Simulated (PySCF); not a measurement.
PySCF job for C₅H₄F₂O, SMILES F/C(OC=C=C)=C/F, PBE/def2-TZVP. The structure is a stationary point at B3LYP-D3(BJ)/def2-SVP. The structure was generated by enumeration; whether it is a known compound was not checked. Other conformers were not sampled.

```python
import numpy as np
from pyscf import gto, scf, dft, lo
from pyscf.data import radii

mol = gto.M(
    atom='''
    C    -2.63457942    0.45820598   -1.03329951
    C    -1.74041743   -0.43868460   -0.70302172
    C    -0.85998927   -1.34775761   -0.36254125
    O     0.34850240   -1.10901023    0.28456058
    C     0.62818514    0.14463953    0.67038206
    F    -0.14974322    0.61980607    1.64689116
    C     1.62712379    0.88293118    0.18390455
    F     2.39898234    0.43753163   -0.81044130
    H    -3.44602072    0.73695613   -0.34940582
    H    -2.60509730    0.96893978   -2.00370017
    H    -0.98099916   -2.41450988   -0.56127498
    H     1.87900920    1.86864961    0.57730301
    ''',
    basis='def2-TZVP',
    charge=0,
    spin=0,
    max_memory=1600,
    verbose=4,
)
mf = dft.RKS(mol, xc='pbe').density_fit(auxbasis='def2-universal-jkfit')
mf.grids.level = 3
mf.conv_tol = 1e-10
mf.max_cycle = 100
mf.kernel()
mf.analyze()

# [left out here: the lines that compute and print the populations, bond orders and multipoles]
```

Output:

```
PySCF version 2.14.0

[INPUT] verbose = 4
[INPUT] num. atoms = 12
[INPUT] num. electrons = 60
[INPUT] charge = 0
[INPUT] spin (= nelec alpha-beta = 2S) = 0
[INPUT] symmetry False subgroup None
[INPUT] Mole.unit = angstrom
[INPUT] Symbol           X                Y                Z      unit          X                Y                Z       unit  Magmom
[INPUT]  1 C     -2.634579420000   0.458205980000  -1.033299510000 AA   -4.978633557215   0.865883810838  -1.952653078547 Bohr   0.0
[INPUT]  2 C     -1.740417430000  -0.438684600000  -0.703021720000 AA   -3.288912285119  -0.828993749064  -1.328518510421 Bohr   0.0
[INPUT]  3 C     -0.859989270000  -1.347757610000  -0.362541250000 AA   -1.625144190365  -2.546892765198  -0.685103671357 Bohr   0.0
[INPUT]  4 O      0.348502400000  -1.109010230000   0.284560580000 AA    0.658574089754  -2.095725604041   0.537741562047 Bohr   0.0
[INPUT]  5 C      0.628185140000   0.144639530000   0.670382060000 AA    1.187097870122   0.273329098486   1.266838492222 Bohr   0.0
[INPUT]  6 F     -0.149743220000   0.619806070000   1.646891160000 AA   -0.282973674810   1.171263722643   3.112173249367 Bohr   0.0
[INPUT]  7 C      1.627123790000   0.882931180000   0.183904550000 AA    3.074818333864   1.668498117039   0.347529232561 Bohr   0.0
[INPUT]  8 F      2.398982340000   0.437531630000  -0.810441300000 AA    4.533419600268   0.826814951535  -1.531512097036 Bohr   0.0
[INPUT]  9 H     -3.446020720000   0.736956130000  -0.349405820000 AA   -6.512035380377   1.392645251519  -0.660281306129 Bohr   0.0
[INPUT] 10 H     -2.605097300000   0.968939780000  -2.003700170000 AA   -4.922920424844   1.831030815396  -3.786444557044 Bohr   0.0
[INPUT] 11 H     -0.980999160000  -2.414509880000  -0.561274980000 AA   -1.853819740828  -4.562762398256  -1.060655992771 Bohr   0.0
[INPUT] 12 H      1.879009200000   1.868649610000   0.577303010000 AA    3.550812773538   3.531235985675   1.090944579787 Bohr   0.0

nuclear repulsion = 352.11565327455
[...]
pop of  0 C 4f-3          0.00038
pop of  0 C 4f-2          0.00048
pop of  0 C 4f-1          0.00062
pop of  0 C 4f+0          0.00029
pop of  0 C 4f+1          0.00017
pop of  0 C 4f+2          0.00031
pop of  0 C 4f+3          0.00029
pop of  1 C 1s            1.99984
pop of  1 C 2s            0.95173
pop of  1 C 3s            0.00601
pop of  1 C 4s            0.00075
pop of  1 C 5s            0.00021
pop of  1 C 2px           1.03346
pop of  1 C 2py           1.01355
pop of  1 C 2pz           1.01858
pop of  1 C 3px           0.00414
pop of  1 C 3py           0.00428
pop of  1 C 3pz           0.00434
pop of  1 C 4px           0.00078
pop of  1 C 4py           0.00061
pop of  1 C 4pz           0.00033
pop of  1 C 3dxy          0.00178
pop of  1 C 3dyz          0.00066
pop of  1 C 3dz^2         0.00067
pop of  1 C 3dxz          0.00058
pop of  1 C 3dx2-y2       0.00034
pop of  1 C 4dxy          0.00013
pop of  1 C 4dyz          0.00021
pop of  1 C 4dz^2         0.00013
pop of  1 C 4dxz          0.00017
pop of  1 C 4dx2-y2       0.00035
pop of  1 C 4f-3          0.00106
pop of  1 C 4f-2          0.00093
pop of  1 C 4f-1          0.00040
pop of  1 C 4f+0          0.00052
pop of  1 C 4f+1          0.00040
pop of  1 C 4f+2          0.00012
pop of  1 C 4f+3          0.00108
pop of  2 C 1s            1.99985
pop of  2 C 2s            0.94569
pop of  2 C 3s            0.00537
pop of  2 C 4s            0.00136
pop of  2 C 5s            0.00020
pop of  2 C 2px           0.87199
pop of  2 C 2py           1.10503
pop of  2 C 2pz           1.02245
pop of  2 C 3px           0.00802
pop of  2 C 3py           0.00521
pop of  2 C 3pz           0.00344
pop of  2 C 4px           0.00105
pop of  2 C 4py           0.00131
pop of  2 C 4pz           0.00051
pop of  2 C 3dxy          0.00246
pop of  2 C 3dyz          0.00103
pop of  2 C 3dz^2         0.00257
pop of  2 C 3dxz          0.00218
pop of  2 C 3dx2-y2       0.00170
pop of  2 C 4dxy          0.00027
pop of  2 C 4dyz          0.00023
pop of  2 C 4dz^2         0.00009
pop of  2 C 4dxz          0.00015
pop of  2 C 4dx2-y2       0.00044
pop of  2 C 4f-3          0.00058
pop of  2 C 4f-2          0.00040
pop of  2 C 4f-1          0.00042
pop of  2 C 4f+0          0.00045
pop of  2 C 4f+1          0.00038
pop of  2 C 4f+2          0.00037
pop of  2 C 4f+3          0.00029
pop of  3 O 1s            1.99993
pop of  3 O 2s            1.57476
pop of  3 O 3s            0.00481
pop of  3 O 4s            0.00069
pop of  3 O 5s            0.00004
pop of  3 O 2px           1.50338
pop of  3 O 2py           1.47887
pop of  3 O 2pz           1.67752
pop of  3 O 3px           0.00509
pop of  3 O 3py           0.00512
pop of  3 O 3pz           0.00494
pop of  3 O 4px           0.00024
pop of  3 O 4py           0.00023
pop of  3 O 4pz           0.00031
pop of  3 O 3dxy          0.00150
pop of  3 O 3dyz          0.00183
pop of  3 O 3dz^2         0.00184
pop of  3 O 3dxz          0.00208
pop of  3 O 3dx2-y2       0.00358
pop of  3 O 4dxy          0.00012
pop of  3 O 4dyz          0.00016
pop of  3 O 4dz^2         0.00019
pop of  3 O 4dxz          0.00017
pop of  3 O 4dx2-y2       0.00017
pop of  3 O 4f-3          0.00016
pop of  3 O 4f-2          0.00015
pop of  3 O 4f-1          0.00015
pop of  3 O 4f+0          0.00015
pop of  3 O 4f+1          0.00014
pop of  3 O 4f+2          0.00028
pop of  3 O 4f+3          0.00015
pop of  4 C 1s            1.99986
pop of  4 C 2s            0.86448
pop of  4 C 3s            0.00872
pop of  4 C 4s            0.00109
pop of  4 C 5s            0.00024
pop of  4 C 2px           0.96392
pop of  4 C 2py           0.83974
pop of  4 C 2pz           0.89012
pop of  4 C 3px           0.00779
pop of  4 C 3py           0.00981
pop of  4 C 3pz           0.00872
pop of  4 C 4px           0.00094
pop of  4 C 4py           0.00103
pop of  4 C 4pz           0.00053
pop of  4 C 3dxy          0.00291
pop of  4 C 3dyz          0.00422
pop of  4 C 3dz^2         0.00356
pop of  4 C 3dxz          0.00199
pop of  4 C 3dx2-y2       0.00314
pop of  4 C 4dxy          0.00046
pop of  4 C 4dyz          0.00021
pop of  4 C 4dz^2         0.00024
pop of  4 C 4dxz          0.00050
pop of  4 C 4dx2-y2       0.00052
pop of  4 C 4f-3          0.00068
pop of  4 C 4f-2          0.00085
pop of  4 C 4f-1          0.00036
pop of  4 C 4f+0          0.00054
pop of  4 C 4f+1          0.00053
pop of  4 C 4f+2          0.00059
pop of  4 C 4f+3          0.00045
pop of  5 F 1s            1.99995
pop of  5 F 2s            1.83088
pop of  5 F 3s            0.00464
pop of  5 F 4s            0.00065
pop of  5 F 5s            0.00003
pop of  5 F 2px           1.78625
pop of  5 F 2py           1.88906
pop of  5 F 2pz           1.70728
pop of  5 F 3px           0.00240
pop of  5 F 3py           0.00327
pop of  5 F 3pz           0.00156
pop of  5 F 4px           0.00018
pop of  5 F 4py           0.00013
pop of  5 F 4pz           0.00018
pop of  5 F 3dxy          0.00100
pop of  5 F 3dyz          0.00149
pop of  5 F 3dz^2         0.00151
pop of  5 F 3dxz          0.00261
pop of  5 F 3dx2-y2       0.00080
pop of  5 F 4dxy          0.00010
pop of  5 F 4dyz          0.00019
pop of  5 F 4dz^2         0.00013
pop of  5 F 4dxz          0.00031
pop of  5 F 4dx2-y2       0.00010
pop of  5 F 4f-3          0.00003
pop of  5 F 4f-2          0.00009
pop of  5 F 4f-1          0.00005
pop of  5 F 4f+0          0.00004
pop of  5 F 4f+1          0.00010
pop of  5 F 4f+2          0.00006
pop of  5 F 4f+3          0.00001
pop of  6 C 1s            1.99985
pop of  6 C 2s            0.95511
pop of  6 C 3s            0.00754
pop of  6 C 4s            0.00079
pop of  6 C 5s            0.00015
pop of  6 C 2px           0.97650
pop of  6 C 2py           1.06594
pop of  6 C 2pz           0.89108
pop of  6 C 3px           0.00882
pop of  6 C 3py           0.00735
pop of  6 C 3pz           0.00873
pop of  6 C 4px           0.00081
pop of  6 C 4py           0.00074
pop of  6 C 4pz           0.00042
pop of  6 C 3dxy          0.00316
pop of  6 C 3dyz          0.00261
pop of  6 C 3dz^2         0.00350
pop of  6 C 3dxz          0.00154
pop of  6 C 3dx2-y2       0.00210
pop of  6 C 4dxy          0.00030
pop of  6 C 4dyz          0.00009
pop of  6 C 4dz^2         0.00025
pop of  6 C 4dxz          0.00041
pop of  6 C 4dx2-y2       0.00033
pop of  6 C 4f-3          0.00056
pop of  6 C 4f-2          0.00076
pop of  6 C 4f-1          0.00013
pop of  6 C 4f+0          0.00044
pop of  6 C 4f+1          0.00057
pop of  6 C 4f+2          0.00065
pop of  6 C 4f+3          0.00036
pop of  7 F 1s            1.99995
pop of  7 F 2s            1.82549
pop of  7 F 3s            0.00434
pop of  7 F 4s            0.00064
pop of  7 F 5s            0.00002
pop of  7 F 2px           1.79075
pop of  7 F 2py           1.89951
pop of  7 F 2pz           1.69465
pop of  7 F 3px           0.00228
pop of  7 F 3py           0.00364
pop of  7 F 3pz           0.00170
pop of  7 F 4px           0.00014
pop of  7 F 4py           0.00010
pop of  7 F 4pz           0.00013
pop of  7 F 3dxy          0.00088
pop of  7 F 3dyz          0.00130
pop of  7 F 3dz^2         0.00156
pop of  7 F 3dxz          0.00269
pop of  7 F 3dx2-y2       0.00068
pop of  7 F 4dxy          0.00009
pop of  7 F 4dyz          0.00014
pop of  7 F 4dz^2         0.00013
pop of  7 F 4dxz          0.00032
pop of  7 F 4dx2-y2       0.00007
pop of  7 F 4f-3          0.00002
pop of  7 F 4f-2          0.00009
pop of  7 F 4f-1          0.00004
pop of  7 F 4f+0          0.00004
pop of  7 F 4f+1          0.00011
pop of  7 F 4f+2          0.00006
pop of  7 F 4f+3          0.00001
pop of  8 H 1s            0.84543
pop of  8 H 2s            0.00556
pop of  8 H 3s            0.00295
pop of  8 H 2px           0.00045
pop of  8 H 2py           0.00018
pop of  8 H 2pz           0.00037
pop of  9 H 1s            0.84522
pop of  9 H 2s            0.00549
pop of  9 H 3s            0.00294
pop of  9 H 2px           0.00012
pop of  9 H 2py           0.00027
pop of  9 H 2pz           0.00060
pop of  10 H 1s           0.83478
pop of  10 H 2s           0.00666
pop of  10 H 3s           0.00337
pop of  10 H 2px          0.00026
pop of  10 H 2py          0.00075
pop of  10 H 2pz          0.00026
pop of  11 H 1s           0.85051
pop of  11 H 2s           0.00653
pop of  11 H 3s           0.00334
pop of  11 H 2px          0.00037
pop of  11 H 2py          0.00080
pop of  11 H 2pz          0.00037
 [note: PySCF takes these on meta-Lowdin orbitals]
 ** Mulliken atomic charges  **
charge of    0C =     -0.25311
charge of    1C =     -0.04813
charge of    2C =      0.01453
charge of    3O =     -0.26875
charge of    4C =      0.38127
charge of    5F =     -0.23507
charge of    6C =      0.05840
charge of    7F =     -0.23157
charge of    8H =      0.14507
charge of    9H =      0.14535
charge of   10H =      0.15392
charge of   11H =      0.13809
Dipole moment(X, Y, Z, Debye): -1.21744,  0.59454, -0.31286
Mulliken charges [-0.2487 -0.0481 -0.0198 -0.1601  0.2542 -0.1454 -0.022  -0.1513  0.1423
  0.143   0.1382  0.1179] spin [0. 0. 0. 0. 0. 0. 0. 0. 0. 0. 0. 0.]
lowdin charges [-0.1781 -0.1164 -0.2497  0.3339 -0.4742  0.2283 -0.3059  0.1976  0.1407
  0.1402  0.151   0.1326] spin [0. 0. 0. 0. 0. 0. 0. 0. 0. 0. 0. 0.]
meta_lowdin charges [-0.2531 -0.0481  0.0145 -0.2688  0.3813 -0.2351  0.0584 -0.2316  0.1451
  0.1454  0.1539  0.1381] spin [0. 0. 0. 0. 0. 0. 0. 0. 0. 0. 0. 0.]
IAO charges [-0.3129 -0.0455 -0.0145 -0.2715  0.3923 -0.2451  0.0395 -0.2427  0.1739
  0.1742  0.1854  0.1668] spin [0. 0. 0. 0. 0. 0. 0. 0. 0. 0. 0. 0.]
bond order C1-C2: Mayer 1.992, Wiberg (Lowdin) 2.181
bond order C1-C3: Mayer 0.061, Wiberg (Lowdin) 0.347
bond order C2-C3: Mayer 1.857, Wiberg (Lowdin) 2.039
bond order C2-O4: Mayer 0.020, Wiberg (Lowdin) 0.182
bond order C3-O4: Mayer 1.022, Wiberg (Lowdin) 1.457
bond order C3-C5: Mayer 0.007, Wiberg (Lowdin) 0.204
bond order O4-C5: Mayer 1.144, Wiberg (Lowdin) 1.598
bond order C5-F6: Mayer 1.102, Wiberg (Lowdin) 1.750
bond order O4-C7: Mayer 0.032, Wiberg (Lowdin) 0.188
bond order C5-C7: Mayer 1.761, Wiberg (Lowdin) 1.968
bond order F6-C7: Mayer 0.039, Wiberg (Lowdin) 0.188
bond order C5-F8: Mayer 0.013, Wiberg (Lowdin) 0.187
bond order C7-F8: Mayer 1.105, Wiberg (Lowdin) 1.782
bond order C1-H9: Mayer 0.926, Wiberg (Lowdin) 0.866
bond order C2-H9: Mayer 0.001, Wiberg (Lowdin) 0.127
bond order C1-H10: Mayer 0.922, Wiberg (Lowdin) 0.867
bond order C2-H10: Mayer 0.004, Wiberg (Lowdin) 0.127
bond order C2-H11: Mayer -0.014, Wiberg (Lowdin) 0.120
bond order C3-H11: Mayer 0.953, Wiberg (Lowdin) 0.837
bond order C5-H12: Mayer -0.022, Wiberg (Lowdin) 0.120
bond order C7-H12: Mayer 0.967, Wiberg (Lowdin) 0.868
dipole / D [-1.2174  0.5945 -0.3129] traceless quadrupole (Buckingham) / D A [[ 0.2397  1.4889  4.5048]
 [ 1.4889  3.8674  0.3309]
 [ 4.5048  0.3309 -4.1071]]
ESP charges [-0.5133  0.123  -0.1733 -0.1138  0.2284 -0.1218 -0.1633 -0.0816  0.2259
  0.2244  0.1865  0.179 ]
```

Self-consistency was reached.

Cost: very roughly 80 core-seconds.
